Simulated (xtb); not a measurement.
Species: C$_{2}$H$_{3}$NS, SMILES `CSC#N` (charge 0, multiplicity 1).

Give a relaxed geometry from GFN2-xTB in xtb.

the end point of this relaxation (outside a Z-matrix the atoms follow the SMILES, hydrogens last).
Cartesian coordinates (Å) in one orientation:
```xyz
7

C     -0.946    -0.122    -0.057
S      0.280     1.218    -0.268
C      1.649     0.313     0.076
N      2.576    -0.319     0.314
H     -0.901    -0.498     0.960
H     -1.916     0.323    -0.254
H     -0.742    -0.915    -0.771
```
